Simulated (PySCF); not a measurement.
C4H11As, charge +1, sextet, at a GFN2-xTB geometry of the parent state (a state made from the parent by changing its charge; the spin is typed, not shown lowest); CAMB3LYP/STO-3G run with PySCF.

Input for PySCF:
```python
from pyscf import gto, scf, dft

mol = gto.M(
    atom='''
C    -0.80984555    1.24450411    1.20870427
C    -0.90039950   -0.03396298    0.42999532
C    -0.88847495   -1.28716381    1.25161813
C    -1.87755039   -0.02436160   -0.70603324
As    1.07430019   -0.02712157   -0.55890041
H    -1.74251013    1.36912624    1.77017523
H    -0.71496318    2.12099298    0.56450648
H    -0.00385400    1.23021947    1.94539946
H    -0.81359940   -2.17832436    0.62641352
H    -1.82762908   -1.36585097    1.80581870
H    -0.07996495   -1.28614712    1.98501510
H    -1.79977806   -0.92831113   -1.31210083
H    -1.75402734    0.85399269   -1.34232098
H    -2.89544869    0.00568892   -0.30819521
H     1.10702891    1.39269227   -1.02032986
H     1.93046225    0.28683881    0.62362492
''',
    basis='sto-3g',
    charge=1,
    spin=5,
    verbose=4,
)

mf = dft.ROKS(mol)
mf.xc = 'camb3lyp'
mf.kernel()
mf.analyze()
```

What the program printed (banner, timings and long lists left out):

```
PySCF version 2.14.0

[INPUT] verbose = 4
[INPUT] num. atoms = 16
[INPUT] num. electrons = 67
[INPUT] charge = 1
[INPUT] spin (= nelec alpha-beta = 2S) = 5
[INPUT] symmetry False subgroup None
[INPUT] Mole.unit = angstrom
[INPUT] Symbol           X                Y                Z      unit          X                Y                Z       unit  Magmom
[...]
nuclear repulsion = 362.615154714434
number of shells = 31
number of NR pGTOs = 147
number of NR cGTOs = 49
basis = sto-3g
ecp = {}

******** <class 'pyscf.dft.roks.ROKS'> ********
method = ROKS
initial guess = minao
damping factor = 0
level_shift factor = 0
DIIS = <class 'pyscf.scf.diis.CDIIS'>
diis_start_cycle = 1
diis_space = 8
diis_damp = 0
SCF conv_tol = 1e-09
SCF conv_tol_grad = None
SCF max_cycles = 50
direct_scf = True
direct_scf_tol = 1e-13
num. doubly occ = 31  num. singly occ = 5
XC library pyscf.dft.libxc version 7.1.2
    S. Lehtola, C. Steigemann, M. J. T. Oliveira, and M. A. L. Marques,  SoftwareX 7, 1–5 (2018)
XC functionals = camb3lyp
    T. Yanai, D. P. Tew, and N. C. Handy,  Chem. Phys. Lett. 393, 51 (2004)
radial grids:
    Treutler-Ahlrichs [JCP 102, 346 (1995); DOI:10.1063/1.469408] (M4) radial grids

becke partition: Becke, JCP 88, 2547 (1988); DOI:10.1063/1.454033
pruning grids: <function nwchem_prune>
grids dens level: 3
symmetrized grids: False
atomic radii adjust function: <function treutler_atomic_radii_adjust>
small_rho_cutoff = 0
Set gradient conv threshold to 3.16228e-05
tot grids = 184784
init E= -2365.22962586479
[...]
cycle= 1 E= -2366.14983884924  delta_E= -0.92  |g|= 0.507  |ddm|= 3.87
[...]
cycle= 2 E= -2362.59765716093  delta_E= 3.55  |g|= 2.13  |ddm|= 5.43

WARN: HOMO 0.17309568040234 >= LUMO 0.128389690272321

cycle= 3 E= -2366.56468519268  delta_E= -3.97  |g|= 0.492  |ddm|= 5.01
[...]
cycle= 4 E= -2366.77006596521  delta_E= -0.205  |g|= 0.183  |ddm|= 1.82
[...]
cycle= 5 E= -2366.79051351827  delta_E= -0.0204  |g|= 0.0781  |ddm|= 0.324
[...]
cycle= 6 E= -2366.69258448492  delta_E= 0.0979  |g|= 0.229  |ddm|= 1.13
[...]
cycle= 7 E= -2366.74224492979  delta_E= -0.0497  |g|= 0.165  |ddm|= 0.533
[...]
cycle= 8 E= -2366.77885639576  delta_E= -0.0366  |g|= 0.0881  |ddm|= 0.361
[...]
cycle= 9 E= -2366.79651579845  delta_E= -0.0177  |g|= 0.0183  |ddm|= 0.55
[...]
cycle= 10 E= -2366.79646090143  delta_E= 5.49e-05  |g|= 0.024  |ddm|= 0.0731
[...]
cycle= 11 E= -2366.79661499215  delta_E= -0.000154  |g|= 0.015  |ddm|= 0.0562
[...]
[...]
[...]
cycle= 37 E= -2366.70303136909  delta_E= -0.00788  |g|= 0.219  |ddm|= 0.451
[...]
cycle= 38 E= -2366.70141416863  delta_E= 0.00162  |g|= 0.22  |ddm|= 0.249
[...]
cycle= 39 E= -2366.71881221431  delta_E= -0.0174  |g|= 0.192  |ddm|= 0.664
[...]
cycle= 40 E= -2366.72781942544  delta_E= -0.00901  |g|= 0.178  |ddm|= 0.106
[...]
cycle= 41 E= -2366.71757470356  delta_E= 0.0102  |g|= 0.192  |ddm|= 0.127
[...]
cycle= 42 E= -2366.69321281189  delta_E= 0.0244  |g|= 0.223  |ddm|= 0.41
[...]
cycle= 43 E= -2366.75758399453  delta_E= -0.0644  |g|= 0.157  |ddm|= 0.812
[...]
cycle= 44 E= -2366.79214740198  delta_E= -0.0346  |g|= 0.031  |ddm|= 0.958
[...]
cycle= 45 E= -2366.7952788269  delta_E= -0.00313  |g|= 0.0269  |ddm|= 0.567
[...]
cycle= 46 E= -2366.79458035233  delta_E= 0.000698  |g|= 0.0472  |ddm|= 0.412
[...]
cycle= 47 E= -2366.79587595274  delta_E= -0.0013  |g|= 0.0346  |ddm|= 0.223
[...]
cycle= 48 E= -2366.79595721878  delta_E= -8.13e-05  |g|= 0.0162  |ddm|= 0.185
[...]
cycle= 49 E= -2366.79545787071  delta_E= 0.000499  |g|= 0.0322  |ddm|= 0.401
[...]
cycle= 50 E= -2366.79559147622  delta_E= -0.000134  |g|= 0.033  |ddm|= 0.0713
SCF not converged.
SCF energy = -2366.79559147622
**** SCF Summaries ****
Total Energy =                       -2366.795591476224217
Nuclear Repulsion Energy =             362.615154714433629
One-electron Energy =                -4013.262607868669420
Two-electron Energy =                 1283.851861678011346
Two-electron Coulomb Energy =         1393.249678139713524
DFT Exchange-Correlation Energy =     -109.397816461702178
HOMO-LUMO gap [eV] =                     4.877158022225151
**** MO energy ****
                Roothaan           | alpha              | beta
[...]
 ** Mulliken pop on meta-lowdin orthogonal AOs  **
 ** Mulliken pop  **
 ** Mulliken atomic charges  **
charge of    0C =     -0.16554
charge of    1C =     -0.05425
charge of    2C =     -0.15756
charge of    3C =     -0.17206
charge of    4As =      0.72693
charge of    5H =      0.09425
charge of    6H =      0.06470
charge of    7H =      0.06406
charge of    8H =      0.06893
charge of    9H =      0.10304
charge of   10H =      0.06838
charge of   11H =      0.07218
charge of   12H =      0.07002
charge of   13H =      0.10352
charge of   14H =      0.05829
charge of   15H =      0.05510

WARN: System has nonzero charge 1; the dipole moment is origin-dependent.
Location of origin: [0. 0. 0.]

Dipole moment(X, Y, Z, Debye):  2.37978,  0.60420, -0.76529
```

The run did not converge; its last values are not results.
